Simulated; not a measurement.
Consider the formal exchange of groups at a C–Si bond: `C#C[SiH2]S` + `CCS` → `C#CCCS` + `[SiH3]S`.

Gas-phase electronic energies from the program, PBE0-D4/def2-TZVP geometries. CBS: MP2 limit from def2 TZ/QZ plus the TZ coupled-cluster correction, frozen cores. DFT in def2-TZVPP. One conformer a species, not always the lowest.

```tsv
level	ΔE (kJ/mol)
PBE-D4	49.2
r2SCAN-D4	54.6
BHLYP-D4	53.8
revPBE	54.3
```

(1) What does CCSD(T)/CBS give? (An estimate is asked.)

Largest T1 diagnostic among the species: 0.012.

Results:

(1) Computed: +55.9 kJ/mol. The listed levels differ from it by -6.7, -1.3, -2.1, -1.6 kJ/mol.

Leaving LDA and LC-ωPBE aside and taking each functional with its dispersion term where it has one, the values, not all of them listed here, spread over 7.0 kJ/mol, from PBE0-D4 to B2PLYP. LDA lies −11.8 kJ/mol from PBE without D4. At CCSD(T), def2-SVP lies −12.3 kJ/mol from the extrapolated value and def2-TZVPP −1.4 kJ/mol.

CCSD(T)/CBS has its own doubt, a few kJ/mol and more with outer-core shells, so smaller differences from it don't rank the levels.

Wall-clock times of runs on species here (6 to 11 atoms): CCSD(T)/def2-SVP single point (4 runs), 0.45 to 4.2 s each; PBE0-D4/def2-TZVP vibrational analysis (4 runs), 28 s to 2.4 min each. They ran on 2 to 4 threads of Arm Neoverse V1 or Intel Xeon Platinum 8259CL (where recorded). Some hosts were shared with other jobs. The program was a development build.
